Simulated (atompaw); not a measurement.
Cutoff test, astatine (At), PAW (atompaw)

* Element: astatine (At)
* Generator: atompaw 4.2.0.5
* Type: PAW
* Functional: PBE
* Relativity: scalar-relativistic
* Frozen core: [Xe] 4f14
* Valence charge: 17
* Reference configuration: 5d10 6s2 6p4.5 (charge +0.5)
* Partial waves: 6s (bound): rc 2.00 bohr; 6s channel at 2.1 Ry: rc 2.00 bohr; 6p (bound): rc 2.70 bohr; 6p channel at -0.4 Ry: rc 2.70 bohr; 5d (bound): rc 2.70 bohr; 5d channel at -0.9 Ry: rc 1.30 bohr
* Local potential: bessel scheme, radius 1.85 bohr
* Core correction: smooth core density matched at 1.70 bohr
* Augmentation charge: besselshape compensation charge, radius 2.65 bohr; PAW radius 2.70 bohr; waves and projectors: custom rrkj vanderbiltortho

The pseudo-atom Hamiltonian at the reference potential is diagonalised in spherical Bessel functions j_l(qr) that vanish at 20 bohr, with q² up to the cutoff. All-electron valence levels (Ry): 6s -1.7267, 6p -0.7681, 5d -3.2300.

Q: How do the lowest levels (Ry) of each channel move with the cutoff, and are there ghosts?

A:

```csv
cutoff (Ry),s #1,p #1,p #2,d #1,d #2,f #1,Σ f·Δε (mRy)
8,-1.7257,-0.7665,-0.0895,-3.1758,-0.0505,0.0339,551.2
10,-1.7262,-0.7678,-0.0896,-3.2145,-0.0528,0.0339,157.3
12,-1.7263,-0.7681,-0.0896,-3.2269,-0.0546,0.0339,31.9
15,-1.7263,-0.7681,-0.0896,-3.2296,-0.0562,0.0339,5.2
18,-1.7265,-0.7681,-0.0896,-3.2298,-0.0589,0.0339,2.5
21,-1.7266,-0.7681,-0.0896,-3.2299,-0.0611,0.0339,1.4
25,-1.7266,-0.7682,-0.0896,-3.2299,-0.0638,0.0339,0.6
30,-1.7267,-0.7682,-0.0896,-3.2300,-0.0685,0.0339,0.4
35,-1.7267,-0.7682,-0.0896,-3.2300,-0.0731,0.0339,0.2
400,-1.7267,-0.7682,-0.0896,-3.2300,-0.0795,0.0339,0.0
```

Result: no extra level below or beside the all-electron valence levels (s, p, d, f tested); 10 mRy is reached at 15 Ry and 1 mRy at 25 Ry.

Time and hardware: the atompaw run behind this took 8.2 s of wall time on one thread (processor not recorded).
